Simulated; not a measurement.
Reaction (substitution at a C–C bond): `C=COCCC` + `BN` → `BNCOC=C` + ethane

Gas-phase electronic energies from the program, PBE0-D4/def2-TZVP geometries. CCSD(T)/CBS adds triple-zeta CCSD(T) − MP2 to the extrapolated MP2 energy (def2 sets, frozen cores). This one scheme is used for every species. Functionals use def2-TZVPP. Each species was taken in one conformer, which may not be the lowest.

Task: Is it downhill or uphill in electronic energy at CCSD(T)/CBS, and by how much? (Estimate.)

Result: Computed: Uphill: ΔE = +4.8 kcal/mol.

Task: What do these levels give: PBE-D4, PBE0-D4, B2PLYP, MP2/def2-TZVPP, MP2/def2-QZVPP, CCSD/CBS(def2)? (An estimate is asked.)

Result: the program gave: PBE-D4 3.8, PBE0-D4 4.1, B2PLYP 3.9, MP2/def2-TZVPP 4.7, MP2/def2-QZVPP 5.0, CCSD/CBS(def2) 4.8 kcal/mol.

Largest T1 diagnostic among the species: 0.013.

In def2-TZVPP, CCSD(T) changes the Hartree–Fock value by +0.8 kcal/mol (the triples alone add −0.0 kcal/mol) and MP2 changes it by +1.1 kcal/mol.

Wall times of runs on species here: CCSD(T)/def2-QZVPP single point (2 runs), 18 s to 4.8 min each. They ran on 2 threads (processor not recorded). Development build of the program.
